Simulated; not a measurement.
F₃Ti, charge -1, singlet, at a GFN2-xTB geometry of the parent state (such geometries of metal compounds can be far from the true shape) (a state made from the parent by changing its charge) (a gas-phase anion, which may not be bound at this level); HF/STO-3G.

Input for the program:
Input:
```yaml
crystal:
  periodic: [false, false, false]
  atoms:
    - {symbol: Ti, position_ang: [0.00000000, -0.00000000, -0.00000000]}
    - {symbol: F, position_ang: [-1.44890707, -0.87306393, 0.07165357]}
    - {symbol: F, position_ang: [0.02042256, 1.55241999, -0.67548625]}
    - {symbol: F, position_ang: [1.42848452, -0.67935606, 0.60383267]}
basis:
  gaussian:
    orbitals: STO-3G
hamiltonian:
  xc: hf
total_charge: -1
```

The log (banner, timings and long lists left out):

```
Functional definition: HF
460 factors; integrals over basis functions are off by at most 1.4e-4 eV
mean field evaluation 1: about -30854.6694 eV, gradient 2.3e1 eV
mean field evaluation 2: about -30854.8124 eV, gradient 2.3e1 eV
mean field evaluation 4: about -30856.8634 eV, gradient 1.8e0 eV
mean field evaluation 8: about -30856.8968 eV, gradient 2.2e-5 eV
mean field -30856.89683429 eV, -1133.9700431042 hartree, gradient 2.5e-5 eV, S^2 0.000000; 0 other end points of the search recorded, 0 dependent functions left out
reference -30856.89683429 eV, -1133.9700431042 hartree; 25, 25 occupied and 8, 8 virtual orbitals, 460 factors
Total energy: -30856.89683429 eV, -1133.9700431042 hartree
```
